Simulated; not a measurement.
The rutherfordium ion Rf4+, configuration [Rn] 5f14 (the NIST ground configuration). Calculated with a radial shooting solver on a logarithmic mesh with Libxc functionals: Dirac Kohn-Sham, BLYP, spin-unpolarised, spherical densities, finite nucleus; Fermi nuclear charge, rms radius 5.95 fm (estimated from 0.836 A^(1/3) + 0.57 fm).

Normalised radial functions P(r) = r R(r) (large component), r in bohr:

r            5d3/2    5d5/2    6d3/2
0.0008971   0.0001   0.0000   0.0000
0.001226    0.0003   0.0001   0.0001
0.001661    0.0005   0.0001   0.0001
0.002269    0.0009   0.0003   0.0003
0.003075    0.0018   0.0007   0.0005
0.004201    0.0036   0.0016   0.0011
0.00574     0.0074   0.0039   0.0022
0.007779    0.0147   0.0087   0.0044
0.01063     0.0298   0.0196   0.0089
0.0144      0.0581   0.0416   0.0175
0.01968     0.1118   0.0862   0.0336
0.02667     0.2007   0.1643   0.0603
0.03643     0.3367   0.2911   0.1010
0.04977     0.4968   0.4524   0.1487
0.06745     0.5959   0.5738   0.1775
0.09215     0.4879   0.5148   0.1432
0.1249      0.0627   0.1425   0.0135
0.1706     -0.5557  -0.4678  -0.1705
0.2312     -0.8264  -0.8122  -0.2393
0.3159     -0.2825  -0.3814  -0.0530
0.4316      0.7935   0.6590   0.2664
0.5849      1.4201   1.3639   0.3518
0.7991      1.1729   1.2133   0.0309
1.083       0.5704   0.6323  -0.4487
1.479       0.1598   0.1926  -0.7665
2.005       0.0254   0.0340  -0.7584
2.739       0.0018   0.0027  -0.5034
3.742       0.0000   0.0001  -0.2084
5.072       0.0000   0.0000  -0.0476
6.929       0.0000   0.0000  -0.0046

5d3/2: eigenvalue -218.04 eV, 2 radial nodes at r = 0.129, 0.344 bohr, <r> = 0.673 bohr, 90 % of the charge inside 0.976 bohr. 5d5/2: eigenvalue -199.55 eV, 2 radial nodes at r = 0.135, 0.357 bohr, <r> = 0.701 bohr, 90 % of the charge inside 1.02 bohr. 6d3/2 (empty): eigenvalue -37.004 eV, 3 radial nodes at r = 0.128, 0.333, 0.815 bohr, <r> = 2.00 bohr, 90 % of the charge inside 2.95 bohr.

The calculation behind this needed 0.23 s on one thread (processor not recorded).
